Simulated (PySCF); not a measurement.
C₂H₈O₂Si, SMILES C[Si@@H](O)OC. Heavy atoms are numbered as in [CH3:1][O:2][Si@@H:3]([CH3:4])[OH:5]. Hydrogens are named by the atom that carries them.

The structure is a stationary point at r2SCAN-D4/def2-SVP. The structure was generated by enumeration; whether it is a known compound was not checked. One conformer was computed; it need not be the lowest.

Level of theory: PBE/def2-TZVP run with PySCF.

ESP charges are fitted to the potential on shells at 1.4 to 2.0 van der Waals radii. Atomic charges (e), one atom of each kind:

```json
[
 {"atom": "C1 (CH3)", "ESP fit": "-0.17", "Mulliken": "-0.22", "meta-Löwdin": "-0.14", "IAO": "-0.22"},
 {"atom": "O2", "ESP fit": "-0.39", "Mulliken": "-0.30", "meta-Löwdin": "-0.59", "IAO": "-0.62"},
 {"atom": "Si3 (SiH)", "ESP fit": "0.83", "Mulliken": "0.48", "meta-Löwdin": "1.13", "IAO": "1.28"},
 {"atom": "C4 (CH3)", "ESP fit": "-0.66", "Mulliken": "-0.49", "meta-Löwdin": "-0.63", "IAO": "-0.77"},
 {"atom": "O5 (OH)", "ESP fit": "-0.65", "Mulliken": "-0.48", "meta-Löwdin": "-0.74", "IAO": "-0.78"},
 {"atom": "H on C1", "ESP fit": "0.09", "Mulliken": "0.12", "meta-Löwdin": "0.10", "IAO": "0.13"},
 {"atom": "H on Si3", "ESP fit": "-0.17", "Mulliken": "-0.06", "meta-Löwdin": "-0.13", "IAO": "-0.16"},
 {"atom": "H on C4", "ESP fit": "0.17", "Mulliken": "0.14", "meta-Löwdin": "0.14", "IAO": "0.17"},
 {"atom": "H on O5", "ESP fit": "0.40", "Mulliken": "0.31", "meta-Löwdin": "0.35", "IAO": "0.36"}
]
```

Computed Mayer and Wiberg (Löwdin basis) orders of the bonds:
| bond | Mayer | Wiberg |
|---|---|---|
| C1–O2 | 0.99 | 1.54 |
| O2–Si3 | 1.19 | 1.54 |
| Si3–C4 | 1.00 | 1.21 |
| Si3–O5 | 1.25 | 1.66 |
